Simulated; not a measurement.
The same atomization along the group O, S, Te.

Calculated with an electronic-structure code (gas phase, PBE0-D4/def2-TZVP geometries, no zero-point term in ΔE). CBS: MP2 limit from def2 TZ/QZ plus the TZ coupled-cluster correction, frozen cores. This one scheme is used for every species, atoms too. No spin–orbit coupling; open shells (•) take unrestricted orbitals. Spin–orbit coupling would lower the free atoms: a little for C, O, S, Si; strongly for Te. def2 core potentials past Kr. For Te outer-core shells are correlated without core-valence functions, so the limit isn't a true one: a few kJ/mol of doubt a bond, and 10 to 20 or more in all where bonds break to atoms. One conformer a species, not always the lowest.

(1) Order these by ΔE at CCSD(T)/CBS, lowest first. (An estimate is asked.)
A. `[SiH3][SiH2]C[TeH]` → C• + 8 H• + Te• + 2 Si•
B. `OC[SiH2][SiH3]` → C• + 8 H• + O• + 2 Si•
C. `[SiH3][SiH2]CS` → C• + 8 H• + S• + 2 Si•

Largest T1 diagnostic: 0.012, for `OC[SiH2][SiH3]`.

Answers

(1) A (+866.1 kcal/mol), C (+895.7 kcal/mol), B (+930.9 kcal/mol).

For atomizations the MP2-based limit and the directly extrapolated one differ by several kJ/mol either way, and by 10 to 25 for some Ge, Se and Sn compounds, so smaller differences from it don't rank the levels.

Wall-clock times of runs on species here (12 atoms): PBE0-D4/def2-TZVP relaxation (3 runs), 14 to 35 s each. They ran on 4 threads of various AMD EPYC, Arm Neoverse and Intel Xeon processors. The hosts were shared, and the program was a development build.
